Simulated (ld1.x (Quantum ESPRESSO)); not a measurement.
Results of a calculation; reference values are marked as such.
**Pseudopotentials across the periodic table**

Generated with ld1.x 7.5 (TM, RRKJ, ultrasoft, PAW), atompaw 4.2 or ONCVPSP 4.0.1. The cutoff is in Ry: for ld1.x and atompaw files where the sum of valence levels is converged to 10 mRy in a Bessel basis, for ONCV files where the hardest occupied wave has 1 mHa per electron of residual kinetic energy. The error is the largest all-electron minus pseudo excitation energy over each file’s own test configurations (ionisations up to +4, promotions, holes and added fractions of an electron), all of which were solved. The labels leave out finer settings (local radius, basis sizes, second energies), which also bear on the numbers. Spin-polarised tests are not counted. The rows are a selection from randomly drawn settings: files with unsolved tests, undetermined cutoffs or missed reference levels are left out.

A true bound ghost makes a file unfit for plane-wave use even where its test errors are small: the radial tests pick states by their node count and pass the ghost by.

| element | potential | cutoff (Ry) | largest error (meV) | bound ghosts |
| --- | --- | --- | --- | --- |
| Mg | RRKJ, LDA (PZ), non-relativistic, rc 2.05/0.90/2.10 (spd), local smoothed, core correction no, reference 2p6 3s2 3p0 | 160 | +176 | none |
| S | TM, PW91, scalar-relativistic, rc 1.15/1.00 (sp), local smoothed, core correction yes, reference 3s2 3p2 | 140 | +76 | none |
| Mn | PAW, PBEsol, scalar-relativistic, rc 2.70/1.40/1.65 (spd), local smoothed, core correction yes, reference 3p6 3d5 4s2 4p0 | 45 | -40 | none |
| Sb | TM, PBE, fully relativistic, rc 1.90/2.10/2.10 (spd), local smoothed, core correction yes, reference 5s2 5p2.5 | 21 | -361 | none |
| Xe | TM, PW91, scalar-relativistic, rc 1.35/1.40/0.75 (spd), local s, core correction no, reference 4d10 5s2 5p4 | 300 | -298 | p |
| Pu | TM semilocal, LDA (PZ), scalar-relativistic, rc 2.80/3.95/2.50/1.75 (spdf), local s, core correction yes, reference 5f5 6d1 7s2 7p0 | 100 | -1737 | none |

Question: Fill in the row for F: ultrasoft, PBE, non-relativistic, rc 0.84/1.64 (sp), local smoothed, core correction yes, reference 2s2 2p4.

Answer: cutoff 30 Ry, largest error +282 meV, bound ghosts: none.

Question: Fill in the row for Zn: ultrasoft, PBEsol, fully relativistic, rc 1.75/1.10/1.56 (spd), local smoothed, core correction yes, reference 3p6 3d10 4s2 4p0.

Answer: cutoff 80 Ry, largest error -52 meV, bound ghosts: none.

Timing: 8 timed runs behind this took 1.1 to 5.2 s of wall time each (median 2.2 s), on one thread (processor not recorded).
